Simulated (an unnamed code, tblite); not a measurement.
Cost and result up the ladder for C6H16Si4, a cluster cut from zinc blende SiC (hydrogen-capped) (26 atoms). Total charge 0; singlet. Geometry: PBE-D4/def2-SVP.

```
atom    x (Å)    y (Å)    z (Å)
  C1  -1.8161  -0.2388   1.1808
  C2  -0.6931  -1.5400  -1.3774
  C3  -0.9854   1.5234  -1.2075
  C4   0.6930   1.5401   1.3774
  C5   1.8162   0.2389  -1.1805
  C6   0.9852  -1.5235   1.2072
 Si7  -1.7798  -0.1300  -0.7151
 Si8  -0.0701  -0.1131   1.9177
 Si9   1.0738  -1.4385  -0.6881
Si10   0.7760   1.6819  -0.5148
 H11  -2.2841  -1.1988   1.4909
 H12  -2.4538   0.5754   1.5896
 H13  -1.1446  -2.5191  -1.1050
 H14  -0.6638  -1.4988  -2.4884
 H15  -1.6106   2.3641  -0.8347
 H16  -0.9600   1.6101  -2.3160
 H17   0.0928   2.3809   1.7892
 H18   1.7153   1.6370   1.8044
 H19   1.8840   0.3069  -2.2884
 H20   2.8548   0.3163  -0.7906
 H21   0.5584  -2.5023   1.5179
 H22   2.0118  -1.4724   1.6319
 H23  -3.1797  -0.2324  -1.2775
 H24  -0.1251  -0.2022   3.4262
 H25   1.9184  -2.5699  -1.2294
 H26   1.3864   3.0048  -0.9198
```

The unnamed code on 2 threads of AMD EPYC 7R13 on a shared host and a share (18 GiB) of an NVIDIA H100 80GB HBM3; xTB runs through tblite. Times are rough, summed over both states, and most runs start from the orbitals of an earlier one. PBE0-D4/def2-TZVP serves as the yardstick here, not as an exact answer. The other state is a triplet.

The xTB rows come from tblite. Single mean-field runs in def2-TZVP are fitted with def2-universal-jkfit. HOMO above LUMO, or a gap near zero within one spin, warns that the state may not be the lowest or that an electron is smeared out.

xTB has no spin-polarisation term.

| level | functions | wall time |
| --- | --- | --- |
| GFN2-xTB | 76 | – |
| GFN1-xTB | 92 | – |
| PBE-D4/def2-TZVP | 430 | 31 s |
| PBE0-D4/def2-TZVP (with forces) | 430 | 38 s |

Task: Estimate what each level gives for the vertical triplet (eV).

Result: 
```json
{"level": "GFN2-xTB", "vertical triplet (eV)": "5.30", "difference from PBE0-D4/def2-TZVP (eV)": "-1.51", "remarks": "–"}
{"level": "GFN1-xTB", "vertical triplet (eV)": "6.23", "difference from PBE0-D4/def2-TZVP (eV)": "-0.57", "remarks": "–"}
{"level": "PBE-D4/def2-TZVP", "vertical triplet (eV)": "5.98", "difference from PBE0-D4/def2-TZVP (eV)": "-0.82", "remarks": "gap within one spin near zero (triplet)"}
{"level": "PBE0-D4/def2-TZVP (with forces)", "vertical triplet (eV)": "6.80", "difference from PBE0-D4/def2-TZVP (eV)": "0.00", "remarks": "–"}
```
